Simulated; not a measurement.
All-electron atom: Te2+ in [Kr] 4d10 5s2 5p2. Method: scalar-relativistic Kohn-Sham, PBEsol, spin-polarised, spherical densities, point nucleus; open shells are filled with parallel spins first (spin-orbit coupling, left out, can overturn this in heavy ions); computed with a radial shooting solver on a logarithmic mesh with Libxc functionals.

Local quantities along the radius. ELF = 1/(1 + alpha^2) is the electron localisation function; alpha = (tau - tau_W)/tau_unif compares the Pauli kinetic energy density with that of the uniform gas (summed over spins). tau is taken from the large components.

| r (bohr) | ELF | alpha |
|---|---|---|
| 0.001115 | 0.999 | 0.02329 |
| 0.001476 | 0.999 | 0.02351 |
| 0.001968 | 0.999 | 0.02441 |
| 0.002625 | 0.999 | 0.02624 |
| 0.003473 | 0.999 | 0.02930 |
| 0.004632 | 0.999 | 0.03453 |
| 0.006129 | 0.998 | 0.04310 |
| 0.008175 | 0.997 | 0.05863 |
| 0.01082 | 0.992 | 0.08722 |
| 0.01443 | 0.978 | 0.1486 |
| 0.01924 | 0.922 | 0.2910 |
| 0.02546 | 0.724 | 0.6175 |
| 0.03395 | 0.403 | 1.216 |
| 0.04493 | 0.328 | 1.432 |
| 0.05992 | 0.542 | 0.9183 |
| 0.07992 | 0.742 | 0.5894 |
| 0.1057 | 0.684 | 0.6797 |
| 0.141 | 0.374 | 1.294 |
| 0.1866 | 0.398 | 1.229 |
| 0.2489 | 0.713 | 0.6343 |
| 0.332 | 0.720 | 0.6241 |
| 0.4392 | 0.263 | 1.675 |
| 0.5858 | 0.386 | 1.260 |
| 0.7751 | 0.762 | 0.5584 |
| 1.034 | 0.643 | 0.7453 |
| 1.368 | 0.327 | 1.434 |
| 1.824 | 0.392 | 1.245 |
| 2.433 | 0.706 | 0.6455 |
| 3.22 | 0.615 | 0.7907 |
| 4.294 | 0.162 | 2.275 |
| 5.682 | 0.007 | 12.05 |

On this mesh the ELF has minima near r = 0.039, 0.16, 0.51, 1.6 bohr, which separate the shells, and maxima near 0.092 (0.75), 0.29 (0.77), 0.78 (0.76), 2.8 (0.72).

Cost: the run behind this took 0.28 s of wall time on one thread of Intel Xeon Platinum 8375C. The host was shared with other jobs, which can slow a run.
